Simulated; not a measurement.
`[CH3][Zn][CH2]O` + H₂S → `[CH3][Zn][CH2]S` + H₂O  (substitution at a C–O bond)

Computed with an electronic-structure code on PBE0-D4/def2-TZVP structures; ΔE is electronic, products minus reactants. CCSD(T)/CBS adds triple-zeta CCSD(T) − MP2 to the extrapolated MP2 energy (def2 sets, frozen cores). This one scheme is used for every species. Functionals use def2-TZVPP. B3LYP here is the variant with VWN-RPA as its local correlation; programs differ in this. Scalar relativity is left out up to krypton. Each species was taken in one conformer, which may not be the lowest.

`[CH3][Zn][CH2]O`:

Cartesian coordinates in Å:
```
C -0.191 -0.208 2.196
Zn -0.186 0.113 0.278
C -0.116 0.426 -1.671
O 1.090 -0.055 -2.281
H 0.666 -0.818 2.496
H -1.100 -0.731 2.505
H -0.140 0.733 2.749
H -0.116 1.507 -1.843
H -0.999 0.046 -2.201
H 1.092 -1.012 -2.229
```

H₂S:

```xyz
3

S    -0.256   -0.052   -0.561
H    -0.689    0.419    0.617
H     0.945   -0.367   -0.056
```

`[CH3][Zn][CH2]S`:

Cartesian coordinates in Å:
```
C 1.441 -1.603 -0.168
Zn 0.397 0.028 -0.104
C -0.727 1.618 0.016
S -2.278 1.189 0.867
H 1.203 -2.187 -1.060
H 2.511 -1.380 -0.188
H 1.243 -2.226 0.707
H -0.939 2.131 -0.923
H -0.247 2.344 0.678
H -2.603 0.086 0.174
```

H₂O:

```xyz
3

O     0.025    0.263    0.286
H    -0.764   -0.012   -0.186
H     0.738   -0.251   -0.100
```

CCSD(T)/CBS gives -73.6 kJ/mol.

(1) Another level gave -67.0 kJ/mol. Which?
A. CCSD(T)/def2-TZVPP
B. B3LYP-D4/def2-TZVPP
C. MP2/def2-TZVPP
D. B3LYP/def2-TZVPP

Largest T1 diagnostic among the species: 0.013.

Answers

(1) A. CCSD(T)/def2-TZVPP -67.0, B3LYP -55.5, B3LYP-D4 -60.7, MP2/def2-TZVPP -76.5 kJ/mol.

The D4 term adds −5.3 kJ/mol with B3LYP and −2.8 kJ/mol with PBE0; it sums over pairs of atoms, weighted by their polarisabilities, and B3LYP, whose exchange is more repulsive, gets the larger term. In def2-TZVPP, CCSD(T) changes the Hartree–Fock value by −8.1 kJ/mol (the triples alone add −1.7 kJ/mol) and MP2 by −17.6 kJ/mol.

Wall-clock times of runs on species here (3 to 10 atoms): CCSD(T)/def2-TZVPP single point (2 runs), 0.3 s each on 2 threads; PBE0-D4/def2-TZVPP single point (4 runs), 0.2 to 3.2 s each on 2 to 4 threads; PBE0-D4/def2-TZVP vibrational analysis (2 runs), 0.8 to 2.9 s each on 2 threads; B3LYP-D4/def2-TZVPP single point (4 runs), 0.25 to 4.6 s each on 2 to 4 threads; PBE0-D4/def2-TZVP relaxation (4 runs), 0.6 to 22 s each on 2 to 4 threads. They ran on AMD EPYC 7B13 or Arm Neoverse V1 (where recorded). Some hosts were shared with other jobs. The program was a development build.
